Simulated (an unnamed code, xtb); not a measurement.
Zero-point energy: GFN2-xTB against PBE0 for 10 heavy main-group (beyond krypton) species (kcal/mol; each level at its own relaxed geometries; xtb for GFN2-xTB; the unnamed code for the rest; where no basis is named, def2-TZVP with def2 ECPs; DFT functionals carry a dispersion term only where D3 is named).

```json
[
 {"species": "GeI4, singlet", "quantity": "harmonic zero-point energy", "GFN2-xTB": "1.77", "PBE": "1.76", "PBE0": "1.88", "GFN2-xTB − PBE0": "-0.10"},
 {"species": "[SnF3]+, singlet", "quantity": "harmonic zero-point energy", "GFN2-xTB": "1.62", "PBE": "3.49", "PBE0": "3.77", "GFN2-xTB − PBE0": "-2.15"},
 {"species": "SbI3, singlet", "quantity": "harmonic zero-point energy", "GFN2-xTB": "1.14", "PBE": "1.03", "PBE0": "1.11", "GFN2-xTB − PBE0": "+0.03"},
 {"species": "Sn(Me)4 (SMILES [CH3][Sn]([CH3])([CH3])[CH3]), singlet", "quantity": "harmonic zero-point energy", "GFN2-xTB": "88.72", "PBE": "87.49", "PBE0": "90.06", "GFN2-xTB − PBE0": "-1.33"},
 {"species": "[SnI3]+, singlet", "quantity": "harmonic zero-point energy", "GFN2-xTB": "1.02", "PBE": "1.14", "PBE0": "1.22", "GFN2-xTB − PBE0": "-0.20"},
 {"species": "[Sn(OH)3]+ (SMILES [OH][Sn+]([OH])[OH]), singlet", "quantity": "harmonic zero-point energy", "GFN2-xTB": "21.84", "PBE": "24.07", "PBE0": "25.14", "GFN2-xTB − PBE0": "-3.30"},
 {"species": "[C2H5Te]+, singlet", "quantity": "harmonic zero-point energy", "GFN2-xTB": "36.12", "PBE": "37.37", "PBE0": "38.59", "GFN2-xTB − PBE0": "-2.47"},
 {"species": "Sn(Me)2Cl2 (SMILES [CH3][Sn]([CH3])([Cl])[Cl]), singlet", "quantity": "harmonic zero-point energy", "GFN2-xTB": "44.75", "PBE": "45.43", "PBE0": "46.84", "GFN2-xTB − PBE0": "-2.09"},
 {"species": "SiI2, singlet", "quantity": "harmonic zero-point energy", "GFN2-xTB": "1.15", "PBE": "1.06", "PBE0": "1.11", "GFN2-xTB − PBE0": "+0.04"},
 {"species": "[TeCl3]+, singlet", "quantity": "harmonic zero-point energy", "GFN2-xTB": "2.09", "PBE": "2.25", "PBE0": "2.42", "GFN2-xTB − PBE0": "-0.33"}
]
```

Over these rows GFN2-xTB lies above PBE0 in 2 and below it in 8. Mean signed difference -1.19 kcal/mol (median -0.83), mean absolute 1.21 kcal/mol. Range: -3.30 ([Sn(OH)3]+ (SMILES [OH][Sn+]([OH])[OH]), singlet) to +0.04 (SiI2, singlet); the mean absolute value is 5.7 % of the mean PBE0 value.

PBE0 is itself an approximate functional, so these are differences between two approximations. How the rows were picked: each rests on the lowest structure that PBE0 found for a species, here main-group singlets alone, and only if it has the bonds drawn (isomer and cluster sets apart). 37 such values of this class stand on points that pass the checks (modes over 15 cm⁻¹, clear bonding, no singlet with degenerate open orbitals and, where defined, T1 under 0.022 for singlets or 0.03 for open shells and <S²> within 0.1 of the pure value); species with a large T1 in CCSD(T) are not taken. For 29 of them GFN2-xTB reaches like points (same bonds, angles within 12°, torsions within 30°, angle sums at three-coordinate atoms within 8°) that pass too; the other 8 are left out, so the spread may be understated. These 10, one a species, are a random draw from those not tabulated elsewhere. Differences are taken before rounding.
